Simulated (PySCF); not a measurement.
One of the candidates below gave these computed data.

All candidates are CH12OSSi5.

| technique | computed result |
| --- | --- |
| NMR, other nuclei | isotropic shieldings of nuclei other than C and H, by class: -563 (1 O), 392 (1 Si), 403 (1 Si), 406 (1 Si), 457 (1 Si), 480 (1 Si), 838 (1 S) ppm [GIAO PBE0/pcSseg-1] |
| Dipole | 0.73 D [PBE0/pcSseg-1] |
| Rotational structure | rotational constants A, B, C: 1.129, 0.426, 0.371 GHz [GFN2-xTB] |
| 1H NMR | chemical shifts (computed TMS as zero) by class: 12.43 (1 H), 4.94 (1 H), 4.85 (1 H), 4.78 (1 H), 4.59 (3 H), 4.46 (1 H), 3.63 (3 H), 3.38 (1 H) ppm [GIAO PBE0/pcSseg-1] |
| 13C NMR | chemical shifts (computed TMS as zero) by class: 255.1 (1 C) ppm [GIAO PBE0/pcSseg-1] |

Gas-phase values; electronic properties from PySCF, density fitting. Levels stand in brackets. One conformer (not necessarily the lowest) at the GFN2-xTB geometry, without solvent, vibrations or thermal averaging. GFN2-xTB frequencies show an imaginary mode (21i cm⁻¹), so this geometry is no minimum at that level. NMR classes are plain means over equivalent atoms (diastereotopic ones count apart unless rotation or inversion swaps them), as if these changed places fast.

Question: Which candidate is it?
A. `CO[Si@@H]1[SiH2][SiH2][SiH2]S[SiH2]1`
B. `CS[Si@]1([SiH3])[SiH2]O[SiH2][SiH2]1`
C. `[SiH3]O[SiH2][Si@]1([SiH3])[SiH2]CS1`
D. `CS[Si@@H]1[SiH2][SiH2][SiH2][Si@H]1O`
E. `O=C[SiH2][Si@@H]([SiH3])[SiH2]S[SiH3]`

Answer: E. It is `O=C[SiH2][Si@@H]([SiH3])[SiH2]S[SiH3]`. Numbering: `[O:1]=[CH:2][SiH2:3][Si@@H:4]([SiH3:5])[SiH2:6][S:7][SiH3:8]`. Its formula, CH12OSSi5, gives 1 degree of unsaturation: 0 rings and 1 π bond in the structure found. The one carbon: carbonyl carbon [C2] (255.1 ppm). Hydrogen classes from least to most shielded: 1 H on a carbonyl carbon, C2 (12.43 ppm), 1 H on an SiH2 silicon, Si6 (4.94 ppm), 1 H on an SiH2 silicon, Si3 (4.85 ppm), 1 H on an SiH2 silicon, Si6 (4.78 ppm), 3 H on an SiH3 silicon, Si8 (4.59 ppm), 1 H on an SiH2 silicon, Si3 (4.46 ppm), 3 H on an SiH3 silicon, Si5 (3.63 ppm), 1 H on an SiH silicon, Si4 (3.38 ppm). The other shieldings belong to: -563 ppm, carbonyl oxygen [O1]; 392 ppm, SiH2 silicon [Si6]; 403 ppm, SiH3 silicon [Si8]; 406 ppm, SiH2 silicon [Si3]; 457 ppm, SiH3 silicon [Si5]; 480 ppm, SiH silicon [Si4]; 838 ppm, sulfur bonded to 2 Si [S7]. The optimised geometry has point group C1 and is an asymmetric top.

The others, at the same levels:
- `CS[Si@@H]1[SiH2][SiH2][SiH2][Si@H]1O` fails: its computed 13C shifts are 18.5 (1 C) ppm, 1H shifts are 6.41 (1 H), 5.23 (1 H), 3.70 (1 H), 3.66 (1 H), 3.62 (1 H), 3.53 (1 H), 3.42 (1 H), 3.28 (1 H), 2.03 (3 H), -0.06 (1 H) ppm and rotational constant A is 0.892 GHz (against 1.129 GHz).
- `[SiH3]O[SiH2][Si@]1([SiH3])[SiH2]CS1` fails: its computed 13C shifts are 15.1 (1 C) ppm, 1H shifts are 5.76 (1 H), 5.61 (1 H), 5.23 (1 H), 5.13 (1 H), 4.94 (3 H), 3.92 (3 H), 2.81 (1 H), 2.49 (1 H) ppm and dipole moment is 1.94 D (against 0.73 D).
- `CO[Si@@H]1[SiH2][SiH2][SiH2]S[SiH2]1` fails: its computed 13C shifts are 54.6 (1 C) ppm, 1H shifts are 5.67 (1 H), 5.07 (1 H), 5.07 (1 H), 5.04 (1 H), 4.99 (1 H), 3.88 (1 H), 3.87 (1 H), 3.54 (1 H), 3.51 (3 H), 3.50 (1 H) ppm and rotational constant A is 0.975 GHz (against 1.129 GHz).
- `CS[Si@]1([SiH3])[SiH2]O[SiH2][SiH2]1` fails: its computed 13C shifts are 20.8 (1 C) ppm, 1H shifts are 5.60 (1 H), 5.56 (1 H), 5.52 (1 H), 5.40 (1 H), 3.85 (3 H), 3.73 (1 H), 3.62 (1 H), 2.12 (3 H) ppm and rotational constant A is 0.968 GHz (against 1.129 GHz).

Each candidate is one conformer, not necessarily the lowest. Dipoles, sizes and rotational constants follow the conformer. The torsions of the flexible species, by atom-mapped SMILES:
- `[O:1]=[CH:2][SiH2:3][Si@@H:4]([SiH3:5])[SiH2:6][S:7][SiH3:8]`: O1–C2–Si3–Si4 7°, C2–Si3–Si4–Si5 -75°, Si3–Si4–Si6–S7 21°, Si4–Si6–S7–Si8 -163°
- `[SiH3:1][O:2][SiH2:3][Si@:4]1([SiH3:5])[SiH2:6][CH2:7][S:8]1`: Si1–O2–Si3–Si4 180°, O2–Si3–Si4–Si5 47°

The conformers of `CS[Si@@H]1[SiH2][SiH2][SiH2][Si@H]1O`, `CO[Si@@H]1[SiH2][SiH2][SiH2]S[SiH2]1` and `CS[Si@]1([SiH3])[SiH2]O[SiH2][SiH2]1` aren't listed.

Cost: 5 timed runs behind this (PBE0/pcSseg-1 NMR shielding; inputs of 20 atoms) needed 93 s to 2.2 min of wall time each (median 1.8 min), on one thread of Arm Neoverse N1. The hosts were shared with other jobs.
